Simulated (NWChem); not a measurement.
# AlNH₆O₃; SMILES of its parts N.[OH][Al]([OH])[OH]

```xyz
11

Al    -0.0053    -0.0041    -0.2368
O      1.3770     1.0007    -0.5694
H      1.2426     1.7378    -1.1772
O     -1.5798     0.6900    -0.5013
H     -2.1790     0.2017    -1.0788
O      0.1686    -1.7161    -0.5002
H      0.8628    -1.9940    -1.1100
N      0.0392     0.0293     1.7969
H      0.0946    -0.9222     2.1598
H     -0.8058     0.4732     2.1561
H      0.8524     0.5549     2.1172
```
Atoms are numbered in this order, from 1.

Computed with NWChem. Pople sets run with spherical d functions. Coordinates come from a B3LYP/6-31G* (spherical d) optimisation. Level SCAN/6-31G*: energy and gradient on several grids; changes count from the extra-fine grid, which is no exact limit either.

```tsv
grid	size of the energy change (μHa)	largest change of a gradient component (μHa/bohr)	time, medium = 1 (rough)
xcoarse	10000	3000	about 1
coarse	20000	1000	about 1
medium	2000	800	about 1
fine	2000	300	about 1
xfine	< 10	< 30	3
```
